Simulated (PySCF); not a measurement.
CaCl₂, charge +1, doublet, geometry from GFN2-xTB (such geometries of metal compounds can be far from the true shape) (a state made from the parent by changing its charge; the spin is typed, not shown lowest), atoms displaced at random by about 0.03 Å a coordinate.

Input for PySCF:
```python
from pyscf import gto, scf, dft

mol = gto.Mole()
mol.atom = '''
    Ca    0.772350   -0.845122    0.549507
    Cl    0.604400    0.770576   -1.314037
    Cl   -1.424643    0.270490    0.610551
'''
mol.basis = 'sto-3g'
mol.charge = 1
mol.spin = 1
mol.verbose = 4
mol.build()

mf = dft.UKS(mol)
mf.xc = 'b3lyp'
mf.kernel()
g = mf.nuc_grad_method()
grad = g.kernel()
```

Problem. Give the <S^2> at the level PySCF with B3LYP/STO-3G, gradient.

Solution. 0.751

Problem. What is the computed HOMO energy (B3LYP/STO-3G, gradient)?

Solution. -11.45 eV

Problem. Give the Mulliken (on the basis functions themselves) charges in atom order at the level B3LYP/STO-3G, gradient.

Solution. Ca1 1.33, Cl2 -0.16, Cl3 -0.17

Problem. Give the total energy at the level B3LYP/STO-3G, gradient.

Solution. -1580.9164 Eh

Problem. What is the computed number of basis functions (B3LYP/STO-3G, gradient)?

Solution. 31

Problem. What nuclear repulsion energy does B3LYP/STO-3G, gradient give?

Solution. 199.6067 Eh

These values belong to the state on which the SCF converged, which isn't shown to be the lowest.
